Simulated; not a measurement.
`BB(C)F` + `CC=N` → `BN=CC` + `CBF` at 500 K and 1 bar (cleavage of the B–B bond).

Gas-phase electronic energies from the program, PBE0-D4/def2-TZVP geometries. CCSD(T)/CBS is the MP2 limit (def2-TZVPP, def2-QZVPP) plus CCSD(T) − MP2 in def2-TZVPP, frozen cores. This one scheme is used for every species. One conformer a species, not always the lowest.

```
 species  CCSD(T)/CBS energy (Eh)  H − E (kJ/mol)  S (J/(mol·K))
`BB(C)F`               -190.46407           203.2          369.8
  `CC=N`               -133.79309           207.6          299.1
 `BN=CC`               -159.20986           246.2          346.9
   `CBF`               -165.10297           162.8          311.9
```

H − E and S are ideal-gas, rigid-rotor, harmonic terms from PBE0-D4/def2-TZVP, for one conformer and one mirror image of each species. 1 Eh = 2625.50 kJ/mol, R = 8.31446 J/(mol·K).

Q: By hand: ΔE, ΔH, ΔS and ΔG.

A: ΔE = (-159.20986) + (-165.10297) − (-190.46407) − (-133.79309) = -0.05567 Eh = -146.2 kJ/mol. Δ(H − E) = 246.2 + 162.8 − 203.2 − 207.6 = -1.8, so ΔH = -148.0 kJ/mol. ΔS = 346.9 + 311.9 − 369.8 − 299.1 = -10.1 J/(mol·K). ΔG = -148.0 − 500 × (-10.1)/1000 = -142.9 kJ/mol.

Q: By hand: the equilibrium constant, and the temperature at which ΔG would vanish if ΔH and ΔS stayed fixed.

A: log₁₀ K = −ΔG/(RT ln 10) = 14.9. ΔG = 0 at ΔH/ΔS = 14653 K, far beyond where these terms or the molecules hold.

The number of gas molecules stays the same, so ΔS is small and ΔH decides. A doubt of 5 kJ/mol in ΔE shifts log₁₀ K by 0.5 here. Other conformers and mirror images would add mixing entropy, several J/(mol·K) or more a flexible species. Modes under 60 cm⁻¹, often nearly free rotors, make the harmonic entropy too high. These are equilibria of isolated gas molecules and say nothing of rates. Largest T1 diagnostic: 0.015 (customary marks: 0.02 for closed shells, 0.045 for open ones).

Wall times of runs on species here (7 to 10 atoms): PBE0-D4/def2-TZVPP single point (4 runs), 1.1 to 2 s each; MP2/def2-QZVPP single point (3 runs), 6.5 to 16 s each; PBE0-D4/def2-TZVP relaxation (4 runs), 18 to 25 s each; PBE0-D4/def2-TZVP vibrational analysis (4 runs), 29 s to 1.7 min each. They ran on 2 threads of various AMD EPYC and Arm Neoverse processors (where recorded). Some hosts were shared with other jobs. The program was a development build.
